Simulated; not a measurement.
The same group exchange along the group B, Al, Ga, In.

Calculated with an electronic-structure code (gas phase, PBE0-D4/def2-TZVP geometries, no zero-point term in ΔE). CBS: MP2 limit from def2 TZ/QZ plus the TZ coupled-cluster correction, frozen cores. This one scheme is used for every species. Functionals use def2-TZVPP. B3LYP here is the variant with VWN-RPA as its local correlation; programs differ in this. Elements past krypton have def2 core potentials. For Br, Ga, In outer-core shells are correlated without core-valence functions, which leaves a few kJ/mol of doubt a bond. Scalar relativity is left out up to krypton. One conformer a species, not always the lowest. Close contacts that the SMILES don't draw, and that count in the energies: Br···B 2.47 Å in `CBCBr`; Br···Ga 2.83 Å in `[CH3][GaH][CH2]Br`; Br···In 3.07 Å in `[CH3][InH][CH2]Br`.

| reaction | CCSD/CBS(def2) (eV) | ωB97M-V (eV) | B3LYP-D4 (eV) | CCSD(T)/CBS(def2) (eV) |
| --- | --- | --- | --- | --- |
| `CBCBr` + `CBr` → `BrCCBr` + `BC` | 0.49 | 0.53 | 0.51 | 0.51 |
| `[CH3][AlH][CH2]Br` + `CBr` → `BrCCBr` + `[CH3][AlH2]` | 0.31 | 0.35 | 0.33 | 0.31 |
| `[CH3][GaH][CH2]Br` + `CBr` → `BrCCBr` + `[CH3][GaH2]` | 0.33 | 0.30 | 0.29 | 0.35 |
| `[CH3][InH][CH2]Br` + `CBr` → `BrCCBr` + `[CH3][InH2]` | 0.23 | 0.16 | 0.15 | 0.25 |

Largest T1 diagnostic: 0.013, for `[CH3][InH2]`.

Wall times of runs on species here (5 to 10 atoms): PBE0-D4/def2-TZVPP single point (10 runs), 1.2 to 4.7 s each on 2 to 4 threads; PBE0-D4/def2-TZVP vibrational analysis (5 runs), 26 to 88 s each on 2 threads. They ran on various AMD EPYC and Arm Neoverse processors (where recorded). Some hosts were shared, and the program was a development build.
